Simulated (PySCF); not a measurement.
Members of one series of related molecules.

All values: CAM-B3LYP/def2-SVPD (PySCF) at PBE0-D3(BJ)/def2-SVP geometries, gas phase, one conformer each. Core orbitals are frozen in the response; Δα² is half the sum of the squared differences of the principal polarisabilities.

Task: Rank by HOMO–LUMO gap, highest first.
A. `O=C(C1=C[O][AlH2-][O+]=C1)C(F)(F)F`
B. `FC(F)(F)CC1=C[O][AlH2-][O+]=C1`
C. `FC(F)=C(F)C1=C[O][AlH2-][O+]=C1`
D. `CC(C)OC1=C[O][AlH2-][O+]=C1`

Result: A (7.33 eV), B (7.12 eV), D (6.86 eV), C (6.61 eV).

Task: Rank by vertical ionisation energy (ΔSCF), lowest first.
A. `[SiH3]OC1=C[O][AlH2-][O+]=C1`
B. `ClC(Cl)(Cl)C1=C[O][AlH2-][O+]=C1`
C. `OB(O)C1=C[O][AlH2-][O+]=C1`
D. `CC(C)OC1=C[O][AlH2-][O+]=C1`

Result: A (8.77 eV), D (8.96 eV), C (9.27 eV), B (9.61 eV).

Task: Rank by HOMO energy, highest first.
A. `[SiH3]OC1=C[O][AlH2-][O+]=C1`
B. `FC(F)(F)CC1=C[O][AlH2-][O+]=C1`
C. `O=S(=O)(C1=C[O][AlH2-][O+]=C1)C(F)(F)F`
D. `ClC(Cl)(Cl)C1=C[O][AlH2-][O+]=C1`
E. `CC(C)OC1=C[O][AlH2-][O+]=C1`
F. `O=C(C1=C[O][AlH2-][O+]=C1)C(F)(F)F`

Result: A (-8.10 eV), E (-8.31 eV), B (-8.77 eV), D (-8.96 eV), F (-9.34 eV), C (-9.61 eV).

All values together:

```
                                SMILES      formula  μ (D)  HOMO (eV)  LUMO (eV)  α (Å³)  Δα (Å³)  electrons  α per electron (Å³)  ΔSCF removal energy (eV)
      ClC(Cl)(Cl)C1=C[O][AlH2-][O+]=C1  C4H4AlCl3O2   2.17      -8.96      -1.80   17.87     5.10        108                0.165                      9.61
        FC(F)(F)CC1=C[O][AlH2-][O+]=C1   C5H6AlF3O2   3.81      -8.77      -1.65   13.83     4.99         92                0.150                         –
O=S(=O)(C1=C[O][AlH2-][O+]=C1)C(F)(F)F  C4H4AlF3O4S   1.41      -9.61      -2.28   15.94     5.96        116                0.137                         –
    O=C(C1=C[O][AlH2-][O+]=C1)C(F)(F)F   C5H4AlF3O3   0.58      -9.34      -2.02   14.43     7.43         98                0.147                         –
         CC(C)(C)C1=C[O][AlH2-][O+]=C1    C7H13AlO2   5.21      -8.31      -1.28   17.17     5.32         84                0.204                      8.93
            OB(O)C1=C[O][AlH2-][O+]=C1    C3H6AlBO4   6.76      -8.53      -1.17   13.29     6.42         74                0.180                      9.27
       FC(F)=C(F)C1=C[O][AlH2-][O+]=C1   C5H4AlF3O2   2.09      -8.40      -1.79   14.16     7.66         90                0.157                         –
           CC(C)OC1=C[O][AlH2-][O+]=C1    C6H11AlO3   4.79      -8.31      -1.44   16.27     5.91         84                0.194                      8.96
          [SiH3]OC1=C[O][AlH2-][O+]=C1   C3H7AlO3Si   4.49      -8.10      -1.58   14.76     5.98         76                0.194                      8.77
```

Conformers: `[F:1][C:2]([F:3])([F:4])[CH2:5][C:6]1=[CH:7][O:8][AlH2-:9][O+:10]=[CH:11]1` with C2–C5–C6–C7 -87°; `[O:1]=[S:2](=[O:3])([C:4]1=[CH:5][O:6][AlH2-:7][O+:8]=[CH:9]1)[C:10]([F:11])([F:12])[F:13]` with O1–S2–C4–C5 -156°; `[O:1]=[C:2]([C:3]1=[CH:4][O:5][AlH2-:6][O+:7]=[CH:8]1)[C:9]([F:10])([F:11])[F:12]` with O1–C2–C3–C4 -177°; `[OH:1][B:2]([OH:3])[C:4]1=[CH:5][O:6][AlH2-:7][O+:8]=[CH:9]1` with H–O1–B2–O3 -1°, O1–B2–O3–H 0°; `[F:1][C:2]([F:3])=[C:4]([F:5])[C:6]1=[CH:7][O:8][AlH2-:9][O+:10]=[CH:11]1` with C2–C4–C6–C7 -146°; `[CH3:1][CH:2]([CH3:3])[O:4][C:5]1=[CH:6][O:7][AlH2-:8][O+:9]=[CH:10]1` with C1–C2–O4–C5 164°, C2–O4–C5–C6 100°; `[SiH3:1][O:2][C:3]1=[CH:4][O:5][AlH2-:6][O+:7]=[CH:8]1` with Si1–O2–C3–C4 1°.

A dash marks a removal energy that wasn't run or isn't settled.

Task: By how much does the ΔSCF value exceed −ε(HOMO) over the species that have both?

Result: By 0.62 to 0.74 eV, 0.67 eV on average, over 5 species.

Time and hardware: 9 timed runs behind this (TDDFT CAM-B3LYP/def2-SVPD; inputs of 14 to 23 atoms) took 97 s to 12 min of wall time each (median 3.9 min), on one thread of various Arm Neoverse processors. The hosts were shared with other jobs.
